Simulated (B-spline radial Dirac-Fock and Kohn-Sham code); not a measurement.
## X-ray emission lines of Lr⁷⁵⁺

System: Lr⁷⁵⁺, configuration [Ar] 3d10.

Input file task.json (cfg lists n, l and occupation; rrms is the nuclear radius in fm):

```json
{"items": [{
  "Z": 103,
  "q": 75,
  "cfg": [[1, 0, 2], [2, 0, 2], [2, 1, 6], [3, 0, 2], [3, 1, 6], [3, 2, 10]],
  "A": 266,
  "rrms": 5.9465,
  "do": ["binding"]
}]}
```

Launch: `python xray_run.py task.json out`

The computed values come from a radial atomic solver: relaxed Dirac-Fock hole states (ΔSCF) with Breit and QED corrections and a finite nucleus. A line energy is the difference of two single-hole energies; the list is a selection of electric-dipole transitions between resolved j subshells. Correlation energy is missing from these numbers.

```csv
line,energy (keV),wavelength (Å)
Kβ1,147.636,0.083980
Kβ3,145.933,0.084960
Kα1,130.772,0.094810
Kα2,123.981,0.10000
Lβ3,24.608,0.50383
Lβ1,24.261,0.51104
Lβ4,22.905,0.54130
Lη,21.533,0.57578
Lα1,17.793,0.69682
Lα2,17.470,0.70969
Lℓ,14.742,0.84101
```
